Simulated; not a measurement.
A short molecular-dynamics run on Ag(CO)Br (AgCBrO).

```yaml
crystal:
  periodic: [false, false, false]
  atoms:
    - {symbol: Ag, position_ang: [-0.012505, 0.012020, -0.692218]}
    - {symbol: C, position_ang: [-0.002441, 0.006215, 1.323432]}
    - {symbol: O, position_ang: [0.017390, -0.011494, 2.449683]}
    - {symbol: Br, position_ang: [-0.002434, -0.006742, -3.080897]}
basis:
  gaussian: {orbitals: def2-SVP}
hamiltonian: {xc: {name: r2SCAN}}
md: {timestep: 2 fs, n_steps: 15, ensemble: nvt_nose_hoover, temperature: 500, initial_velocities: maxwell_boltzmann, seed: 326}
scf: {omitted_lower_state_checks: [starts]}
```

```sh
$ dft run in.yaml --threads 4 --pin off --events-out ev --progress --plain --max-ram 3916MiB
```

```csv
step,time (fs),potential energy (eV),kinetic (eV),T (K),conserved (eV)
0,0.0,-77119.5140,0.1293,500,-77119.3848
1,2.0,-77119.5169,0.1318,510,-77119.3851
2,4.0,-77119.4984,0.1161,449,-77119.3823
3,6.0,-77119.4959,0.1136,439,-77119.3823
4,8.0,-77119.5098,0.1248,483,-77119.3850
5,10.0,-77119.5030,0.1183,457,-77119.3848
6,12.0,-77119.4810,0.0995,385,-77119.3816
7,14.0,-77119.4852,0.1020,395,-77119.3833
8,16.0,-77119.4937,0.1083,419,-77119.3856
9,18.0,-77119.4758,0.0928,359,-77119.3832
10,20.0,-77119.4614,0.0800,310,-77119.3817
11,22.0,-77119.4721,0.0886,343,-77119.3839
12,24.0,-77119.4770,0.0921,356,-77119.3855
13,26.0,-77119.4576,0.0760,294,-77119.3824
14,28.0,-77119.4547,0.0736,285,-77119.3820
15,30.0,-77119.4727,0.0884,342,-77119.3854
```

Velocities are drawn at the set temperature; a run this short doesn't reach equilibrium.

In the def2 sets Ag takes a core potential; there is no spin–orbit coupling.

Frames (Å, forces in eV/Å):

```xyz
4
time=0.0 fs
Ag   -0.013    0.012   -0.692    0.005   -0.007    0.274
C    -0.002    0.006    1.323   -0.011    0.010   -1.339
O     0.017   -0.011    2.450    0.009   -0.008    0.974
Br   -0.002   -0.007   -3.081   -0.003    0.005    0.091
4
time=2.0 fs
Ag   -0.009    0.008   -0.693   -0.019    0.041    0.250
C    -0.010    0.021    1.312    0.052   -0.089    0.660
O     0.012   -0.008    2.454   -0.037    0.057   -0.965
Br   -0.005   -0.004   -3.078    0.004   -0.009    0.055
4
time=4.0 fs
Ag   -0.006    0.003   -0.695   -0.041    0.088    0.235
C    -0.017    0.036    1.303    0.106   -0.201    1.991
O     0.007   -0.004    2.456   -0.075    0.136   -2.241
Br   -0.007   -0.001   -3.076    0.011   -0.023    0.016
4
time=6.0 fs
Ag   -0.003   -0.001   -0.696   -0.063    0.133    0.261
C    -0.024    0.050    1.300    0.133   -0.276    2.006
O     0.002   -0.001    2.453   -0.088    0.180   -2.237
Br   -0.009    0.002   -3.073    0.017   -0.036   -0.029
4
time=8.0 fs
Ag    0.000   -0.005   -0.696   -0.083    0.175    0.329
C    -0.030    0.064    1.303    0.130   -0.281    0.697
O    -0.003    0.004    2.444   -0.070    0.155   -0.946
Br   -0.011    0.005   -3.071    0.023   -0.049   -0.079
4
time=10.0 fs
Ag    0.003   -0.009   -0.697   -0.101    0.214    0.406
C    -0.036    0.076    1.309    0.106   -0.223   -1.302
O    -0.009    0.009    2.433   -0.033    0.068    1.025
Br   -0.014    0.007   -3.068    0.029   -0.059   -0.130
4
time=12.0 fs
Ag    0.007   -0.013   -0.698   -0.118    0.251    0.452
C    -0.041    0.088    1.310    0.096   -0.179   -2.586
O    -0.015    0.013    2.424   -0.012   -0.003    2.310
Br   -0.016    0.010   -3.066    0.033   -0.069   -0.176
4
time=14.0 fs
Ag    0.010   -0.017   -0.698   -0.134    0.284    0.441
C    -0.047    0.099    1.304    0.128   -0.248   -1.986
O    -0.021    0.018    2.421   -0.033    0.044    1.759
Br   -0.018    0.013   -3.064    0.038   -0.079   -0.214
4
time=16.0 fs
Ag    0.013   -0.021   -0.699   -0.148    0.314    0.381
C    -0.052    0.109    1.291    0.186   -0.415   -0.056
O    -0.026    0.023    2.423   -0.081    0.191   -0.081
Br   -0.020    0.016   -3.062    0.043   -0.090   -0.244
4
time=18.0 fs
Ag    0.016   -0.025   -0.699   -0.159    0.339    0.306
C    -0.056    0.118    1.277    0.231   -0.570    1.684
O    -0.033    0.029    2.424   -0.119    0.330   -1.718
Br   -0.022    0.018   -3.060    0.047   -0.099   -0.272
4
time=20.0 fs
Ag    0.019   -0.029   -0.699   -0.168    0.358    0.262
C    -0.059    0.125    1.269    0.245   -0.632    2.255
O    -0.039    0.035    2.421   -0.128    0.380   -2.217
Br   -0.025    0.021   -3.058    0.051   -0.106   -0.300
4
time=22.0 fs
Ag    0.021   -0.032   -0.699   -0.175    0.372    0.269
C    -0.062    0.130    1.269    0.233   -0.582    1.417
O    -0.046    0.042    2.412   -0.111    0.320   -1.357
Br   -0.027    0.023   -3.056    0.053   -0.110   -0.328
4
time=24.0 fs
Ag    0.024   -0.035   -0.699   -0.180    0.381    0.305
C    -0.064    0.133    1.272    0.214   -0.455   -0.460
O    -0.052    0.050    2.401   -0.088    0.186    0.511
Br   -0.029    0.026   -3.054    0.054   -0.112   -0.356
4
time=26.0 fs
Ag    0.027   -0.039   -0.699   -0.182    0.385    0.324
C    -0.065    0.135    1.275    0.210   -0.345   -2.195
O    -0.060    0.059    2.390   -0.082    0.073    2.249
Br   -0.031    0.028   -3.053    0.055   -0.113   -0.377
4
time=28.0 fs
Ag    0.030   -0.042   -0.699   -0.182    0.385    0.282
C    -0.066    0.136    1.270    0.220   -0.349   -2.281
O    -0.067    0.067    2.385   -0.094    0.080    2.388
Br   -0.033    0.031   -3.051    0.056   -0.115   -0.389
4
time=30.0 fs
Ag    0.032   -0.045   -0.698   -0.179    0.378    0.173
C    -0.066    0.135    1.258    0.217   -0.440   -0.588
O    -0.075    0.076    2.386   -0.095    0.178    0.807
Br   -0.035    0.033   -3.050    0.057   -0.116   -0.391
```

Hardware: 4 threads of Arm Neoverse V2 on a shared host. Wall time 24 s.
